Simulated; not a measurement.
Q: All-electron atom: Es I in [Rn] 5f11 7s2 (the NIST ground configuration). Calculated with a radial shooting solver on a logarithmic mesh with Libxc functionals: scalar-relativistic Kohn-Sham, LDA (Slater exchange, Perdew-Wang correlation), spin-unpolarised, spherical densities, point nucleus. Some entries of the table are withheld. Estimate them.

| orbital | occ. | eigenvalue (hartree) | <r> (bohr) |
|---|---|---|---|
| 1s | 2 | -5118.239 | (1) |
| 2s | 2 | -984.9186 | 0.05107 |
| 2p | 6 | -793.6525 | 0.04874 |
| 3s | 2 | -254.3215 | 0.1321 |
| 3p | 6 | -202.1953 | 0.1382 |
| 3d | 10 | -162.3709 | 0.1262 |
| 4s | 2 | -67.42496 | 0.2839 |
| 4p | 6 | -50.47364 | (2) |
| 4d | 10 | -35.31850 | (3) |
| 4f | 14 | -19.88120 | 0.3101 |
| 5s | 2 | -15.43118 | 0.5768 |
| 5p | 6 | -9.99908 | 0.6547 |
| 5d | 10 | -4.83221 | 0.7578 |
| 6s | 2 | -2.14799 | (4) |
| 6p | 6 | -0.90945 | (5) |
| 5f | 11 | -0.17241 | 1.163 |
| 7s | 2 | -0.15492 | 3.840 |

A: 
(1) 1s <r> (bohr): 0.01217
(2) 4p <r> (bohr): 0.3095
(3) 4d <r> (bohr): 0.3199
(4) 6s <r> (bohr): 1.274
(5) 6p <r> (bohr): 1.636

Cost: the calculation behind this took 0.22 s on one thread (processor not recorded).
